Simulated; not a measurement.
Input (BLYP/def2-TZVPD):

Input:
```yaml
crystal:
  periodic: [false, false, false]
  atoms:
    - {symbol: Y, position_ang: [0.14006956, -0.12057223, 0.27420535]}
    - {symbol: O, position_ang: [1.30600430, -0.13776531, -1.18696084]}
    - {symbol: F, position_ang: [-1.76786083, 0.64493771, -0.13314690]}
basis:
  gaussian:
    orbitals: def2-TZVPD
hamiltonian:
  xc: {name: BLYP}
total_charge: -1
magnetization: {spin_polarized: true, initial_magnetization: 1}
output: {forces: true}
```

Output:

```
Functional definition: BLYP
integrals: 0.03 GiB planned
717 factors; their error is unknown
mean field: 0.38 GiB planned
mean field evaluation 1: about -5805.9668 eV, gradient 4.0e1 eV
mean field evaluation 2: about -5578.3259 eV, gradient 1.3e2 eV
mean field evaluation 4: about -5803.3496 eV, gradient 4.4e1 eV
mean field evaluation 8: about -5811.7881 eV, gradient 1.6e-1 eV
mean field evaluation 16: about -5810.1515 eV, gradient 3.1e0 eV
mean field -5811.78841254 eV, -213.5792847892 hartree, gradient 1.6e-5 eV, S^2 0.750628; 0 other end points of the search recorded, 0 dependent functions left out
the calculation of the forces begins
reference -5811.78867685 eV, -213.5792945023 hartree; 15, 14 occupied and 105, 106 virtual orbitals, 717 factors
Total energy: -5811.78867685 eV, -213.5792945023 hartree
Atom 0 at     0.140070    -0.120572     0.274205 Å, force    -0.144845    -0.117916     0.637128 eV/Å
Atom 1 at     1.306004    -0.137765    -1.186961 Å, force     0.386030     0.010966    -0.546999 eV/Å
Atom 2 at    -1.767861     0.644938    -0.133147 Å, force    -0.241185     0.106949    -0.090128 eV/Å
Dipole moment:    -0.277252    -0.020874     0.442191 e Å
```
